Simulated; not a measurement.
Reaction (formal exchange of groups at a C–Ge bond): `[SiH3]N[CH2][GeH3]` + CH₃OH → `OCCN[SiH3]` + GeH₄

Program: an electronic-structure code. Geometries: PBE0-D4/def2-TZVP. ΔE: electronic, gas phase. CCSD(T)/CBS is the MP2 limit (def2-TZVPP, def2-QZVPP) plus CCSD(T) − MP2 in def2-TZVPP, frozen cores. This one scheme is used for every species. For Ge outer-core shells are correlated without core-valence functions, which leaves a few kJ/mol of doubt a bond. Scalar relativity is left out up to krypton. One conformer a species, not always the lowest.

`[SiH3]N[CH2][GeH3]`:

Z-matrix (Å, degrees):
```
Si
N 1 1.719
H 1 1.486 2 107.4
H 1 1.495 2 114.8 3 120.7
H 1 1.488 2 108.5 3 -119.9
C 2 1.449 1 122.7 3 175.5
H 2 1.008 1 118.1 3 -31.1
Ge 6 1.970 2 111.2 1 -150.8
H 6 1.099 2 113.5 1 85.4
H 6 1.095 2 109.1 1 -33.0
H 8 1.542 6 108.2 2 -52.6
H 8 1.540 6 111.1 2 -172.2
H 8 1.537 6 110.1 2 66.1
```

CH₃OH:

```xyz
6

C    -0.149    0.208    0.248
O     0.878   -0.298   -0.573
H     0.291    0.994    0.862
H    -0.564   -0.556    0.918
H    -0.970    0.648   -0.332
H     0.514   -0.995   -1.123
```

`OCCN[SiH3]`:

Z-matrix (Å, degrees):
```
C
C 1 1.514
O 1 1.415 2 111.7
H 1 1.092 2 109.6 3 116.9
H 1 1.098 2 110.0 3 -124.1
N 2 1.443 1 110.7 3 -58.3
H 2 1.104 1 108.7 3 65.8
H 2 1.096 1 108.8 3 -178.7
H 3 0.961 1 108.3 2 -69.1
Si 6 1.713 2 124.2 1 -161.4
H 6 1.010 2 111.9 1 43.2
H 10 1.489 6 108.8 2 54.2
H 10 1.496 6 115.1 2 -65.2
H 10 1.485 6 107.6 2 174.2
```

GeH₄:

```xyz
5

Ge    0.000    0.000    0.000
H    -1.425   -0.398    0.405
H     0.882    0.089    1.252
H    -0.030    1.364   -0.702
H     0.574   -1.054   -0.956
```

```csv
species,MP2/CBS(def2) energy (Eh)
`[SiH3]N[CH2][GeH3]`,-2463.27375
CH₃OH,-115.58363
`OCCN[SiH3]`,-500.39169
GeH₄,-2078.46635
```

Task: Work out ΔE.

Result: ΔE = (-500.39169) + (-2078.46635) − (-2463.27375) − (-115.58363) = -0.00066 Eh = -1.7 kJ/mol. CCSD(T)/CBS gives -4.8 kJ/mol.

Largest T1 diagnostic among the species: 0.012.

At CCSD(T), def2-SVP lies −19.1 kJ/mol from the extrapolated value and def2-TZVPP −2.4 kJ/mol. From BLYP to BHLYP (50 % exact exchange), in def2-TZVPP and without D4, ΔE moves by −6.0 kJ/mol. In def2-TZVPP, CCSD(T) changes the Hartree–Fock value by +4.8 kJ/mol (the triples alone add +0.1 kJ/mol) and MP2 changes it by +7.9 kJ/mol.

Wall-clock times of runs on species here (5 to 14 atoms): PBE0-D4/def2-TZVPP single point (4 runs), 0.7 to 4.4 s each on 2 to 4 threads; CCSD(T)/def2-SVP single point (4 runs), 0.55 to 9.5 s each on 2 to 4 threads; PBE0-D4/def2-TZVP relaxation (4 runs), 2.5 to 52 s each on 2 to 4 threads; CCSD(T)/def2-QZVPP single point (2 runs), 33 to 87 s each on 2 threads; PBE0-D4/def2-TZVP vibrational analysis (4 runs), 17 s to 3.7 min each on 2 to 4 threads; CCSD(T)/def2-TZVPP single point (4 runs), 2.8 s to 5.7 min each on 2 to 4 threads. The processor was Arm Neoverse V1 (where recorded). Some hosts were shared, and the program was a development build.
